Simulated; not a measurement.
The gradient vanishes at this geometry of Ga(Me)Cl.

```xyz
6

Ga     0.8575    -0.5517     0.9853
C     -0.0226     0.5980    -0.4441
H      0.5858     1.4687    -0.6753
H     -0.9972     0.8963    -0.0551
H     -0.1505    -0.0335    -1.3243
Cl    -0.2731    -2.3779     1.5134
```
Charge 0, spin multiplicity 2.

Task: Is this stationary point a minimum or a saddle point for B3LYP (VWN5)/def2-TZVP, unrestricted? Give the evidence from the Hessian.

Result: Minimum. Modes (cm⁻¹): 56, 128, 356, 466, 624, 720, 1149, 1433, 1445, 3036, 3127, 3156. At this point <S²> = 0.75.
